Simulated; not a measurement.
Results of a calculation; reference values are marked as such.
All-electron atom: the hassium ion Hs5+ in [Rn] 5f14 6d3. Code: a radial shooting solver on a logarithmic mesh with Libxc functionals. Model: Dirac Kohn-Sham, PBE, spin-unpolarised, spherical densities, finite nucleus; open shells are shared between the two j in proportion to 2j + 1; Fermi nuclear charge, rms radius 5.97 fm (estimated from 0.836 A^(1/3) + 0.57 fm).

Normalised radial functions P(r) = r R(r) (large component), r in bohr:

r            6d5/2
0.0009786   0.0000
0.001532    0.0000
0.002397    0.0001
0.003752    0.0005
0.005873    0.0017
0.00912     0.0056
0.01427     0.0170
0.02234     0.0468
0.03497     0.1092
0.05473     0.1925
0.08566     0.1933
0.1341     -0.0383
0.2082     -0.2894
0.3258      0.0017
0.51        0.4345
0.7982     -0.0460
1.249      -0.7904
1.956      -0.7562
3.061      -0.2613
4.752      -0.0255

6d5/2: eigenvalue -55.366 eV, 3 radial nodes at r = 0.127, 0.325, 0.779 bohr, <r> = 1.73 bohr, 90 % of the charge inside 2.51 bohr.

Timing: the run behind this needed 0.26 s (wall time) on one thread (processor not recorded).
